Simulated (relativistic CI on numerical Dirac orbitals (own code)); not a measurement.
**Electric-dipole transitions in Fr XXXIX**

Method of calculation: Dirac-Coulomb-Breit CI, separate exchange-only KLI orbitals for each configuration, model QED, unscaled Slater integrals (own radial code, finite nucleus).

Configuration list (outside the closed core [Ar] 3d10): 4s2.4p6.4d10.4f3, 4s2.4p6.4d9.4f4, 4s2.4p6.4d10.4f2.5s, 4s2.4p5.4d10.4f4, 4s2.4p6.4d10.4f2.5p, 4s2.4p6.4d10.4f.5s2, 4s2.4p6.4d10.4f.5s.5p, 4s.4p6.4d10.4f4, 4s2.4p6.4d10.4f2.5d, 4s2.4p4.4d10.4f5, 4s2.4p6.4d9.4f3.5s, 4s2.4p6.4d10.4f.5p2, 4s2.4p6.4d10.4f.5s.5d, 4s2.4p6.4d9.4f2.5s2, 4s2.4p6.4d10.4f2.5f, 4s2.4p6.4d9.4f3.5p, 4s2.4p6.4d10.4f.5p.5d, 4s2.4p6.4d10.4f2.5g, 4p6.4d10.4f5, 4s2.4p6.4d10.4f2.6s, 4s2.4p6.4d10.4f.5d2, 4s2.4p6.4d10.4f2.6p, 4s2.4p5.4d10.4f2.5s2, 4s2.4p5.4d10.4f3.5s, 4s2.4p6.4d10.4f2.6d, 4s2.4p6.4d10.4f2.6g, 4s2.4p6.4d10.4f2.7s, 4s.4p6.4d10.4f2.5s2, 4p6.4d10.4f4.5s. Levels of other configurations are missing.

```csv
λ vac (nm),Lower,Upper,A (s⁻¹),E lower (cm⁻¹),E upper (cm⁻¹)
3.9738,4s2.4p6.4d10.4f3 4I°_9/2 [1],4s2.4p6.4d9.4f4 4H_7/2 [370],3.92e+10,0,2516490
4.0489,4s2.4p6.4d10.4f3 4I°_9/2 [1],4s2.4p6.4d9.4f4 4G_11/2 [295],1.65e+11,0,2469823
4.0550,4s2.4p6.4d10.4f3 4I°_9/2 [1],4s2.4p6.4d9.4f4 4G_11/2 [291],8.26e+10,0,2466120
4.0598,4s2.4p6.4d10.4f3 4I°_9/2 [1],4s2.4p6.4d9.4f4 4K_11/2 [285],2.64e+11,0,2463165
4.0738,4s2.4p6.4d10.4f3 4I°_9/2 [1],4s2.4p6.4d9.4f4 4H_11/2 [268],3.99e+10,0,2454730
4.0797,4s2.4p6.4d10.4f3 4I°_9/2 [1],4s2.4p6.4d9.4f4 4H_11/2 [259],5.38e+10,0,2451176
4.1009,4s2.4p6.4d10.4f3 4I°_11/2 [3],4s2.4p6.4d9.4f4 4K_13/2 [353],1.49e+11,69215,2507695
4.1040,4s2.4p6.4d10.4f3 4G°_5/2 [4],4s2.4p6.4d9.4f4 2F_5/2 [381],9.92e+10,85456,2522118
4.1135,4s2.4p6.4d10.4f3 4G°_5/2 [4],4s2.4p6.4d9.4f4 4H_7/2 [370],1.52e+11,85456,2516490
4.1212,4s2.4p6.4d10.4f3 4I°_11/2 [3],4s2.4p6.4d9.4f4 4I_13/2 [332],2.38e+10,69215,2495694
4.1280,4s2.4p6.4d10.4f3 4I°_9/2 [1],4s2.4p6.4d9.4f4 4H_11/2 [221],2.15e+10,0,2422493
4.1319,4s2.4p6.4d10.4f3 4I°_13/2 [6],4s2.4p6.4d9.4f4 2K_15/2 [392],2.62e+11,109822,2530028
4.1322,4s2.4p6.4d10.4f3 2G°_9/2 [5],4s2.4p6.4d9.4f4 2G_9/2 [377],4.05e+10,100379,2520387
4.1331,4s2.4p6.4d10.4f3 2G°_9/2 [5],4s2.4p6.4d9.4f4 2I_11/2 [375],1.46e+11,100379,2519857
4.1473,4s2.4p6.4d10.4f3 4I°_11/2 [3],4s2.4p6.4d9.4f4 2I_13/2 [311],9.32e+10,69215,2480409
4.1672,4s2.4p6.4d10.4f3 4I°_11/2 [3],4s2.4p6.4d9.4f4 2I_13/2 [293],4.35e+10,69215,2468891
4.1702,4s2.4p6.4d10.4f3 4I°_9/2 [1],4s2.4p6.4d9.4f4 4I_9/2 [189],2.22e+11,0,2397985
4.1704,4s2.4p6.4d10.4f3 4I°_13/2 [6],4s2.4p6.4d9.4f4 4K_13/2 [353],1.06e+11,109822,2507695
4.1772,4s2.4p6.4d10.4f3 4I°_11/2 [3],4s2.4p6.4d9.4f4 4K_11/2 [285],6.98e+10,69215,2463165
4.1777,4s2.4p6.4d10.4f3 4I°_11/2 [3],4s2.4p6.4d9.4f4 4K_13/2 [284],6.20e+10,69215,2462902
4.1783,4s2.4p6.4d10.4f3 2K°_15/2 [10],4s2.4p6.4d9.4f4 2K_15/2 [392],9.51e+10,136682,2530028
4.1789,4s2.4p6.4d10.4f3 4I°_13/2 [6],4s2.4p6.4d9.4f4 2K_15/2 [345],4.86e+10,109822,2502768
4.1792,4s2.4p6.4d10.4f3 4I°_11/2 [3],4s2.4p6.4d9.4f4 2H_9/2 [282],6.66e+10,69215,2461993
4.1885,4s2.4p6.4d10.4f3 4I°_13/2 [6],4s2.4p6.4d9.4f4 2H_11/2 [336],3.65e+10,109822,2497297
4.1885,4s2.4p6.4d10.4f3 4I°_11/2 [3],4s2.4p6.4d9.4f4 2H_9/2 [271],6.75e+10,69215,2456686
4.1913,4s2.4p6.4d10.4f3 4I°_9/2 [1],4s2.4p6.4d9.4f4 4H_7/2 [168],4.19e+10,0,2385884
4.1913,4s2.4p6.4d10.4f3 4I°_13/2 [6],4s2.4p6.4d9.4f4 4I_13/2 [332],7.17e+10,109822,2495694
4.1920,4s2.4p6.4d10.4f3 4I°_11/2 [3],4s2.4p6.4d9.4f4 4H_11/2 [268],2.77e+10,69215,2454730
4.1956,4s2.4p6.4d10.4f3 4I°_9/2 [1],4s2.4p6.4d9.4f4 4G_7/2 [166],9.27e+10,0,2383453
4.1975,4s2.4p6.4d10.4f3 2K°_15/2 [10],4s2.4p6.4d9.4f4 4I_15/2 [372],4.43e+10,136682,2519040
4.1981,4s2.4p6.4d10.4f3 4I°_13/2 [6],4s2.4p6.4d9.4f4 4G_11/2 [327],3.84e+10,109822,2491881
4.2024,4s2.4p6.4d10.4f3 4F°_3/2 [2],4s2.4p6.4d9.4f4 4G_5/2 [236],4.83e+10,54326,2433922
4.2099,4s2.4p6.4d10.4f3 4I°_11/2 [3],4s2.4p6.4d9.4f4 2I_11/2 [251],2.68e+10,69215,2444551
4.2104,4s2.4p6.4d10.4f3 4I°_13/2 [6],4s2.4p6.4d9.4f4 2H_11/2 [320],4.36e+10,109822,2484881
4.2108,4s2.4p6.4d10.4f3 2G°_9/2 [5],4s2.4p6.4d9.4f4 2F_7/2 [304],7.60e+10,100379,2475230
4.2125,4s2.4p6.4d10.4f3 4F°_3/2 [2],4s2.4p6.4d9.4f4 4G_5/2 [227],9.10e+10,54326,2428234
4.2129,4s2.4p6.4d10.4f3 2K°_15/2 [10],4s2.4p6.4d9.4f4 4K_17/2 [360],3.66e+10,136682,2510343
4.2134,4s2.4p6.4d10.4f3 2K°_15/2 [10],4s2.4p6.4d9.4f4 4I_15/2 [358],4.12e+10,136682,2510081
4.2164,4s2.4p6.4d10.4f3 4F°_3/2 [2],4s2.4p6.4d9.4f4 4F_3/2 [225],7.57e+10,54326,2426019
4.2280,4s2.4p6.4d10.4f3 2G°_9/2 [5],4s2.4p6.4d9.4f4 2H_9/2 [290],5.50e+10,100379,2465555
4.2309,4s2.4p6.4d10.4f3 4I°_11/2 [3],4s2.4p6.4d9.4f4 4I_11/2 [232],3.58e+10,69215,2432764
4.2548,4s2.4p6.4d10.4f3 4I°_13/2 [6],4s2.4p6.4d9.4f4 2K_15/2 [277],5.25e+10,109822,2460117
4.2943,4s2.4p6.4d10.4f3 2K°_13/2 [16],4s2.4p6.4d9.4f4 2K_15/2 [338],1.06e+11,169326,2497976
4.2975,4s2.4p6.4d10.4f3 2L°_15/2 [19],4s2.4p6.4d9.4f4 2L_17/2 [383],7.58e+10,196711,2523665
4.3883,4s2.4p6.4d10.4f3 2L°_17/2 [29],4s2.4p6.4d9.4f4 4L_19/2 [393],5.54e+10,251308,2530079
```

Terms are leading LS components. Brackets give the number of a level in order of energy, since labels repeat. The list gives strong lines, with weight on those to low levels, without lines whose two gauges differ by over a factor of 2.5, among the lowest 400 of 9933 levels, so that lines to higher ones, which can be the strongest, are missing. Levels whose partners in the same complex of configurations lie outside the list can be far off, and so can their lines. Rates are taken at the computed energies, electric ones in the length gauge.

At this charge energies of transitions that change n are usually good to better than 1 %, and those within a shell (Δn = 0) to a few per cent. Terms inside the open d or f shell come out 10 to 20 % too wide with unscaled integrals.

LS names give the leading component of a level, which can be under half, so a name can repeat, a term be missing and a line seem to break the LS rules.

The run behind this took 15 s (wall time) on one thread (processor not recorded).
